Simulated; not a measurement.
Q: Name a neutral molecule of C, Cl, Hf, N, O and H with LUMO energy (PBE0/def2-TZVPP) between -0.05 and 0.25 eV and HOMO energy (PBE/def2-TZVPP) between -5.15 and -4.85 eV (PBE0-D4/def2-TZVP geometry).

A: `CC[N](CC)[Hf]([OH])([Cl])[N](C)C` (0.06 eV, -5.14 eV); `C[N](C)[Hf]([OH])([Cl])[N](C)C` (0.09 eV, -5.15 eV); `CC[N](C)[Hf]([OH])([Cl])[O]C` (0.13 eV, -5.09 eV); `C[O][Hf]([Cl])([N](C)C)[N](C)C` (0.16 eV, -5.06 eV); `CC[O][Hf]([Cl])([N](C)C)[N](C)C` (0.19 eV, -5.06 eV). Other molecules can fit too; these were computed, each in one conformer that needn't be the lowest.

Wall times of runs on species here: PBE0-D4/def2-TZVP relaxation (5 runs), 49 s to 5.1 min each. They ran on one NVIDIA H100 GPU, with 4 to 11 threads of AMD EPYC 7R13 (where recorded). Some shared hosts and GPUs; development build.
